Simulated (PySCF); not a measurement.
Intended: C$_{4}$H$_{12}$N, charge +1, singlet, at a GFN2-xTB geometry, CCSD/STO-3G (PySCF).

Here is a job for PySCF.
```python
from pyscf import gto, scf, cc

mol = gto.M(
    atom='''
C     4.38640539    0.90981730    0.59902198
C     1.82842813   -0.32734501    0.97977250
N     0.16722967    0.16538210   -1.24166143
C    -2.37136026   -1.06517070   -1.15182829
C    -4.07027777    0.16169803    0.80442542
H     5.34485564    0.16046360   -1.05746472
H     5.57479375    0.53413549    2.22930409
H     4.21404062    2.94869784    0.40892453
H     2.03287556   -2.36904372    1.18682507
H     0.91140223    0.42280844    2.66459502
H    -0.08271363    2.08672049   -1.40166384
H     1.11625098   -0.42403419   -2.82984125
H    -3.22533608   -0.89514639   -3.02214692
H    -2.10181672   -3.06622435   -0.73341701
H    -5.94242332   -0.66995795    0.67784489
H    -3.39088177   -0.13962215    2.71687796
H    -4.26082785    2.17953040    0.46344286
''',
    basis='sto-3g',
    charge=1,
    spin=0,
    verbose=4,
)

mf = scf.RHF(mol)
mf.kernel()

mycc = cc.CCSD(mf)
mycc.kernel()
print('E(CCSD) = %.10f' % mycc.e_tot)
mf.analyze()
```

The end of what the program printed:

```
pop of  3 C 1s            1.99999
pop of  3 C 2s            1.90884
pop of  3 C 2px           0.18514
pop of  3 C 2py           0.87232
pop of  3 C 2pz           0.84556
pop of  4 C 1s            1.99999
pop of  4 C 2s            1.83650
pop of  4 C 2px           0.61196
pop of  4 C 2py           0.76580
pop of  4 C 2pz           0.57658
pop of  5 H 1s            0.87249
pop of  6 H 1s            0.89358
pop of  7 H 1s            0.87681
pop of  8 H 1s            1.02185
pop of  9 H 1s            1.04343
pop of  10 H 1s           1.14924
pop of  11 H 1s           1.13191
pop of  12 H 1s           1.00130
pop of  13 H 1s           1.02267
pop of  14 H 1s           0.89086
pop of  15 H 1s           0.89601
pop of  16 H 1s           0.87935
 ** Mulliken atomic charges  **
charge of    0C =      0.21307
charge of    1C =      0.19066
charge of    2N =     -0.12153
charge of    3C =      0.18815
charge of    4C =      0.20917
charge of    5H =      0.12751
charge of    6H =      0.10642
charge of    7H =      0.12319
charge of    8H =     -0.02185
charge of    9H =     -0.04343
charge of   10H =     -0.14924
charge of   11H =     -0.13191
charge of   12H =     -0.00130
charge of   13H =     -0.02267
charge of   14H =      0.10914
charge of   15H =      0.10399
charge of   16H =      0.12065

WARN: System has nonzero charge 1; the dipole moment is origin-dependent.
Location of origin: [0. 0. 0.]

Dipole moment(X, Y, Z, Debye):  0.24991,  1.58033,  6.37706
```

Q: Diagnose this run.

A: Coordinates in bohr were typed where the program reads ångström. The input shows it: every bond is nearly twice its normal length. Neither the SCF nor the CCSD converges in 50 cycles (reported earlier in the output, not in the part shown), so the printed charges and dipole are meaningless. Mend: convert the coordinates to ångström or declare the unit.
```diff
     atom='''
-C     4.38640539    0.90981730    0.59902198
-C     1.82842813   -0.32734501    0.97977250
-N     0.16722967    0.16538210   -1.24166143
-C    -2.37136026   -1.06517070   -1.15182829
-C    -4.07027777    0.16169803    0.80442542
-H     5.34485564    0.16046360   -1.05746472
-H     5.57479375    0.53413549    2.22930409
-H     4.21404062    2.94869784    0.40892453
-H     2.03287556   -2.36904372    1.18682507
-H     0.91140223    0.42280844    2.66459502
-H    -0.08271363    2.08672049   -1.40166384
-H     1.11625098   -0.42403419   -2.82984125
-H    -3.22533608   -0.89514639   -3.02214692
-H    -2.10181672   -3.06622435   -0.73341701
-H    -5.94242332   -0.66995795    0.67784489
-H    -3.39088177   -0.13962215    2.71687796
-H    -4.26082785    2.17953040    0.46344286
+C     2.321186    0.481455    0.316989
+C     0.967562   -0.173224    0.518473
+N     0.088494    0.087516   -0.657059
+C    -1.254870   -0.563664   -0.609521
+C    -2.153898    0.085567    0.425684
+H     2.828376    0.084914   -0.559586
+H     2.950054    0.282652    1.179697
+H     2.229974    1.560384    0.216394
+H     1.075751   -1.253644    0.628041
+H     0.482293    0.223741    1.410043
+H    -0.043770    1.104245   -0.741729
+H     0.590695   -0.224389   -1.497488
+H    -1.706774   -0.473691   -1.599251
+H    -1.112234   -1.622576   -0.388108
+H    -3.144595   -0.354526    0.358700
+H    -1.794377   -0.073885    1.437710
+H    -2.254733    1.153358    0.245243
 ''',
```
The mended run converges to -210.57010 Eh.
